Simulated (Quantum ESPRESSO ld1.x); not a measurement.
Species: Md2+. Configuration: [Rn] 5f13 (the NIST ground configuration). All-electron calculation, Dirac Kohn-Sham, relativistic LDA (MacDonald-Vosko exchange, VWN5 correlation), spin-unpolarised, spherical densities, point nucleus; open shells fill j = l - 1/2 first. Program: ld1.x of Quantum ESPRESSO 7.5.

Normalised radial functions P(r) = r R(r) (large component), r in bohr:

r	6s1/2	5f5/2	5f7/2
0.0007715	0.0805	0.0000	0.0000
0.001037	0.0949	0.0000	0.0000
0.001395	0.1102	0.0000	0.0000
0.001875	0.1257	0.0000	0.0000
0.002521	0.1396	0.0000	0.0000
0.003362	0.1488	0.0000	0.0000
0.004521	0.1499	0.0000	0.0000
0.006078	0.1367	0.0001	0.0000
0.008171	0.1030	0.0001	0.0001
0.01099	0.0434	0.0004	0.0003
0.01465	-0.0387	0.0011	0.0008
0.0197	-0.1344	0.0030	0.0024
0.02649	-0.2081	0.0078	0.0065
0.03561	-0.2076	0.0198	0.0170
0.04788	-0.0880	0.0470	0.0416
0.06437	0.1287	0.1034	0.0937
0.08585	0.2968	0.2014	0.1859
0.1154	0.2218	0.3490	0.3280
0.1552	-0.1366	0.5032	0.4814
0.2086	-0.4207	0.5557	0.5432
0.2805	-0.1760	0.3721	0.3802
0.3771	0.4228	-0.0825	-0.0505
0.503	0.5604	-0.6249	-0.5811
0.6763	-0.1101	-0.9973	-0.9618
0.9093	-0.9020	-1.0221	-1.0096
1.222	-1.0642	-0.7944	-0.8044
1.644	-0.6889	-0.5040	-0.5266
2.21	-0.2730	-0.2685	-0.2926
2.947	-0.0665	-0.1200	-0.1383
3.963	-0.0081	-0.0398	-0.0495
5.327	-0.0004	-0.0089	-0.0123

6s1/2: eigenvalue -76.434 eV, 5 radial nodes at r = 0.0129, 0.0545, 0.141, 0.307, 0.652 bohr, <r> = 1.23 bohr, 90 % of the charge inside 1.76 bohr. 5f5/2: eigenvalue -21.682 eV, 1 radial node at r = 0.361 bohr, <r> = 1.06 bohr, 90 % of the charge inside 1.71 bohr. 5f7/2: eigenvalue -19.526 eV, 1 radial node at r = 0.367 bohr, <r> = 1.10 bohr, 90 % of the charge inside 1.79 bohr.

The run behind this took 0.91 s of wall time on one thread of Intel Xeon at 2.6 GHz. The host was shared with other jobs, which can slow a run.
